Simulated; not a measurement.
Method: the program with frozen-core CCSD(T)/cc-pVTZ // B3LYP-D3(BJ)/def2-TZVP.

Input:
```yaml
crystal:
  periodic: [false, false, false]
  atoms:
    - { symbol: N, position_ang: [-1.185634, 0.205846, 0.535919] }
    - { symbol: Si, position_ang: [0.000235, 1.44888, 0.223059] }
    - { symbol: Si, position_ang: [1.397546, -0.24255, -0.633013] }
    - { symbol: Si, position_ang: [-0.570583, -1.34989, 0.035226] }
    - { symbol: H, position_ang: [-2.094078, 0.363517, 0.947378] }
    - { symbol: H, position_ang: [-0.474217, 2.49404, -0.721942] }
    - { symbol: H, position_ang: [0.451637, 2.156984, 1.45] }
    - { symbol: H, position_ang: [1.69276, -0.205342, -2.084597] }
    - { symbol: H, position_ang: [2.635743, -0.545781, 0.122363] }
    - { symbol: H, position_ang: [-0.463297, -2.329027, 1.148931] }
    - { symbol: H, position_ang: [-1.39011, -1.996674, -1.023327] }
basis:
  gaussian: { orbitals: cc-pVTZ }
correlation:
  method: ccsd_t
```

Output:

```
Functional definition: HF
1314 factors; integrals over basis functions are off by at most 1.3e-3 eV
mean field evaluation 1: about -25177.9991 eV, gradient 3.6e1 eV
mean field evaluation 2: about -25178.2954 eV, gradient 3.6e1 eV
mean field evaluation 4: about -25181.7710 eV, gradient 4.1e0 eV
mean field evaluation 8: about -25181.8470 eV, gradient 1.3e-1 eV
mean field evaluation 16: about -25180.3571 eV, gradient 2.2e1 eV
mean field -25181.84708978 eV, -925.4158116806 hartree, gradient 5.3e-6 eV, S^2 0.000000; 0 other end points of the search recorded, 0 dependent functions left out
16 core orbitals not correlated
reference -25181.84708978 eV, -925.4158116806 hartree; 12, 12 occupied and 202, 202 virtual orbitals, 1314 factors
second order -15.65393810 eV of doubles, -0.00000000 eV of singles
cycle   1  -16.62701431 eV  change   -9.7e-1 eV  update   9.9e-2
cycle   2  -17.15864141 eV  change   -5.3e-1 eV  update   3.1e-2
cycle   3  -17.23404265 eV  change   -7.5e-2 eV  update   1.3e-2
cycle   4  -17.22601416 eV  change    8.0e-3 eV  update   3.6e-3
cycle   5  -17.22522821 eV  change    7.9e-4 eV  update   1.5e-3
cycle   6  -17.22497161 eV  change    2.6e-4 eV  update   4.3e-4
cycle   7  -17.22481273 eV  change    1.6e-4 eV  update   1.6e-4
cycle   8  -17.22487289 eV  change   -6.0e-5 eV  update   6.1e-5
cycle   9  -17.22488308 eV  change   -1.0e-5 eV  update   2.3e-5
perturbative correction -0.69439066 eV, -0.0255183859 hartree
Total energy: -25199.76636352 eV, -926.0743328441 hartree
```

Cost: around 110 core-seconds (rough).
